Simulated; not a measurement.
Reaction (formal exchange of groups at a B–C bond): `BCBCl` + CH₄ → `CBCl` + `BC`

Computed with an electronic-structure code on PBE0-D4/def2-TZVP structures; ΔE is electronic, products minus reactants. CCSD(T)/CBS is the MP2 limit (def2-TZVPP, def2-QZVPP) plus CCSD(T) − MP2 in def2-TZVPP, frozen cores. This one scheme is used for every species. DFT in def2-TZVPP. One conformer a species, not always the lowest.

```
species  B97M-V energy (Eh)
`BCBCl`          -550.97999
    CH₄           -40.53068
 `CBCl`          -525.53175
   `BC`           -65.97270
```

Task: Work out ΔE.

Result: ΔE = (-525.53175) + (-65.97270) − (-550.97999) − (-40.53068) = 0.00622 Eh = +0.17 eV. CCSD(T)/CBS gives +0.19 eV.

Largest T1 diagnostic among the species: 0.012.

The D4 term adds +0.03 eV with B3LYP and +0.02 eV with PBE0; it sums over pairs of atoms, weighted by their polarisabilities, and B3LYP, whose exchange is more repulsive, gets the larger term. Leaving LDA and LC-ωPBE aside and taking each functional with its dispersion term where it has one, the values, not all of them listed here, spread over 0.05 eV, from CAM-B3LYP-D4 to revPBE-D4. In def2-TZVPP, CCSD(T) changes the Hartree–Fock value by +0.09 eV (the triples alone add +0.02 eV) and MP2 changes it by +0.11 eV.

B3LYP here is the variant with VWN-RPA as its local correlation; programs differ in this.

Wall times of runs on species here (5 to 9 atoms): revPBE-D4/def2-TZVPP single point (4 runs), 0.25 to 2.3 s each; PBE0-D4/def2-TZVP vibrational analysis (4 runs), 1.7 s to 2 min each. They ran on 2 threads of Arm Neoverse V1 (where recorded). Some hosts were shared, and the program was a development build.
